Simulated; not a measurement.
The gradient vanishes at this geometry of H4O3Si3 (point group Cs).

```xyz
10

Si    -1.4103    -0.4238     0.3264
Si    -0.3564     1.6511    -0.1123
O      1.1575     1.0105    -0.3412
Si     1.4436    -0.6389    -0.2152
O     -0.0228    -1.3463     0.1540
O     -0.7489     3.1297    -0.1986
H     -1.9677    -0.5461     1.7050
H     -2.4402    -0.8106    -0.6816
H      1.9335    -1.1463    -1.5241
H      2.4117    -0.8792     0.8875
```
Charge 0, spin multiplicity 1.

Task: Is this stationary point a minimum or a saddle point for PBE/def2-TZVP, restricted? Give the evidence from the Hessian.

Result: Minimum. Vibrational wavenumbers (cm⁻¹): 96, 122, 211, 226, 292, 368, 425, 482, 650, 664, 665, 674, 676, 754, 888, 919, 936, 959, 967, 1214, 2172, 2184, 2203, 2210. Another start of this set ends 4.97 kcal/mol lower at this level (bonds 1 H–O, 3 H–Si, 5 O–Si, 1 Si–Si; C1).
